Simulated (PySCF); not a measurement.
C4H6NO, charge -1, singlet, geometry from GFN2-xTB (a state made from the parent by changing its charge) (in this run its highest filled SCF level lies above zero, so its values depend strongly on the basis, on diffuse functions most of all), atoms displaced at random by about 0.08 Å a coordinate; PySCF with B3LYP/STO-3G, gradient.

Here is a job for PySCF.
```python
from pyscf import gto, scf, dft

mol = gto.M(
    atom='''
O     1.844376   -0.718534   -0.450977
C     0.716285   -0.346089   -0.229517
C     0.301122    1.177574    0.244878
C    -0.950917    1.026463    0.630158
C    -1.626542   -0.616174   -0.147427
N    -0.185395   -1.147079   -0.232628
H     0.334535    1.874475   -0.681805
H     0.979913    1.512446    1.089123
H    -1.113033    0.894316    1.822645
H    -1.677946    1.829832    0.327786
H    -2.027575   -0.229219   -0.848725
H    -2.148927   -0.997362    0.557868
''',
    basis='sto-3g',
    charge=-1,
    spin=0,
    verbose=4,
)

mf = dft.RKS(mol)
mf.xc = 'b3lyp'
mf.kernel()
g = mf.nuc_grad_method()
grad = g.kernel()
```

Predict the main parts of the log of this PySCF run.


```
PySCF version 2.14.0

[INPUT] verbose = 4
[INPUT] num. atoms = 12
[INPUT] num. electrons = 46
[INPUT] charge = -1
[INPUT] spin (= nelec alpha-beta = 2S) = 0
[INPUT] symmetry False subgroup None
[INPUT] Mole.unit = angstrom
[INPUT] Symbol           X                Y                Z      unit          X                Y                Z       unit  Magmom
[INPUT]  1 O      1.844376000000  -0.718534000000  -0.450977000000 AA    3.485365510721  -1.357832471188  -0.852223018478 Bohr   0.0
[INPUT]  2 C      0.716285000000  -0.346089000000  -0.229517000000 AA    1.353582477134  -0.654013424725  -0.433724270932 Bohr   0.0
[INPUT]  3 C      0.301122000000   1.177574000000   0.244878000000 AA    0.569038110081   2.225292351409   0.462752353931 Bohr   0.0
[INPUT]  4 C     -0.950917000000   1.026463000000   0.630158000000 AA   -1.796972697193   1.939733946999   1.190826035204 Bohr   0.0
[INPUT]  5 C     -1.626542000000  -0.616174000000  -0.147427000000 AA   -3.073718910102  -1.164400105078  -0.278596653366 Bohr   0.0
[INPUT]  6 N     -0.185395000000  -1.147079000000  -0.232628000000 AA   -0.350345774864  -2.167665153240  -0.439603208905 Bohr   0.0
[INPUT]  7 H      0.334535000000   1.874475000000  -0.681805000000 AA    0.632179529081   3.542244377344  -1.288424720359 Bohr   0.0
[INPUT]  8 H      0.979913000000   1.512446000000   1.089123000000 AA    1.851767195901   2.858108718194   2.058144185965 Bohr   0.0
[INPUT]  9 H     -1.113033000000   0.894316000000   1.822645000000 AA   -2.103327537603   1.690012308817   3.444299872308 Bohr   0.0
[INPUT] 10 H     -1.677946000000   1.829832000000   0.327786000000 AA   -3.170858391809   3.457881333965   0.619425767467 Bohr   0.0
[INPUT] 11 H     -2.027575000000  -0.229219000000  -0.848725000000 AA   -3.831561447015  -0.433161132547  -1.603857805071 Bohr   0.0
[INPUT] 12 H     -2.148927000000  -0.997362000000   0.557868000000 AA   -4.060883491683  -1.884741027048   1.054217733659 Bohr   0.0

nuclear repulsion = 228.537781845565
number of shells = 24
number of NR pGTOs = 108
number of NR cGTOs = 36
basis = sto-3g
ecp = {}

******** <class 'pyscf.dft.rks.RKS'> ********
method = RKS
initial guess = minao
damping factor = 0
level_shift factor = 0
DIIS = <class 'pyscf.scf.diis.CDIIS'>
diis_start_cycle = 1
diis_space = 8
diis_damp = 0
SCF conv_tol = 1e-09
SCF conv_tol_grad = None
SCF max_cycles = 50
direct_scf = True
direct_scf_tol = 1e-13
XC library pyscf.dft.libxc version 7.1.2
    S. Lehtola, C. Steigemann, M. J. T. Oliveira, and M. A. L. Marques,  SoftwareX 7, 1–5 (2018)
XC functionals = b3lyp
    P. J. Stephens, F. J. Devlin, C. F. Chabalowski, and M. J. Frisch,  J. Phys. Chem. 98, 11623 (1994)
radial grids:
    Treutler-Ahlrichs [JCP 102, 346 (1995); DOI:10.1063/1.469408] (M4) radial grids

becke partition: Becke, JCP 88, 2547 (1988); DOI:10.1063/1.454033
pruning grids: <function nwchem_prune>
grids dens level: 3
symmetrized grids: False
atomic radii adjust function: <function treutler_atomic_radii_adjust>
small_rho_cutoff = 0
Set gradient conv threshold to 3.16228e-05
Initial guess from minao.
tot grids = 143304
init E= -283.338062725335
  HOMO = -0.244569324853842  LUMO = 0.021616255278612  gap/eV = 7.24328
cycle= 1 E= -281.811723968699  delta_E= 1.53  |g|= 0.703  |ddm|= 4.76
  HOMO = 0.357094506480062  LUMO = 0.401039818630487  gap/eV = 1.19581
cycle= 2 E= -280.454151119546  delta_E= 1.36  |g|= 2.25  |ddm|= 3.65
  HOMO = 0.231784933725763  LUMO = 0.417124195178101  gap/eV = 5.04334
cycle= 3 E= -281.897215862903  delta_E= -1.44  |g|= 0.589  |ddm|=  3.2
  HOMO = 0.203477308426384  LUMO = 0.384970540663692  gap/eV = 4.93868
cycle= 4 E= -281.992265013639  delta_E= -0.095  |g|= 0.173  |ddm|= 0.98
  HOMO = 0.186279367002728  LUMO = 0.370845524848144  gap/eV = 5.02230
cycle= 5 E= -282.000735716749  delta_E= -0.00847  |g|= 0.0594  |ddm|= 0.286
  HOMO = 0.178518216129833  LUMO = 0.378180673885913  gap/eV = 5.43309
cycle= 6 E= -282.002023667532  delta_E= -0.00129  |g|= 0.0081  |ddm|= 0.102
  HOMO = 0.178614878670084  LUMO = 0.378982313250656  gap/eV = 5.45228
cycle= 7 E= -282.00204003481  delta_E= -1.64e-05  |g|= 0.00513  |ddm|= 0.0184
  HOMO = 0.178641307536489  LUMO = 0.37873888296889  gap/eV = 5.44493
cycle= 8 E= -282.002048528866  delta_E= -8.49e-06  |g|= 0.000577  |ddm|= 0.00699
  HOMO = 0.178493295448526  LUMO = 0.378669547598376  gap/eV = 5.44707
cycle= 9 E= -282.002048644859  delta_E= -1.16e-07  |g|= 0.000143  |ddm|= 0.00113
  HOMO = 0.178524941672842  LUMO = 0.378662719870692  gap/eV = 5.44603
cycle= 10 E= -282.002048652521  delta_E= -7.66e-09  |g|= 4.54e-05  |ddm|= 0.000254
  HOMO = 0.178531480239535  LUMO = 0.378663775318094  gap/eV = 5.44588
cycle= 11 E= -282.002048653238  delta_E= -7.17e-10  |g|= 1.06e-05  |ddm|= 8.91e-05
  HOMO = 0.17852714288396  LUMO = 0.378663382791548  gap/eV = 5.44598
Extra cycle  E= -282.002048653179  delta_E= 5.95e-11  |g|= 1.81e-05  |ddm|= 4.36e-05
converged SCF energy = -282.002048653179

******** <class 'pyscf.grad.rks.Gradients'> for <class 'pyscf.dft.rks.RKS'> ********
unit = Eh/Bohr
grid_response = False
--------------- RKS gradients ---------------
         x                y                z
0 O    -0.1595348324     0.0008407363     0.0231569907
1 C    -0.0986240208    -0.1306254922    -0.0103179050
2 C    -0.1719383731    -0.0587059887     0.0642601470
3 C     0.2594679983     0.0346516546    -0.1087619816
4 C    -0.3114501860    -0.0271312474    -0.1560431279
5 N     0.2818485897     0.1825786870     0.0175991879
6 H    -0.0149397926     0.0184064772    -0.0322923112
7 H     0.0018952426     0.0028194013     0.0272184245
8 H    -0.0079663339    -0.0029469017     0.0594296214
9 H    -0.0045842607     0.0101095005    -0.0034677868
10 H     0.1299187100    -0.1006166045     0.2296300469
11 H     0.0959276615     0.0706153999    -0.1104017201
----------------------------------------------
```
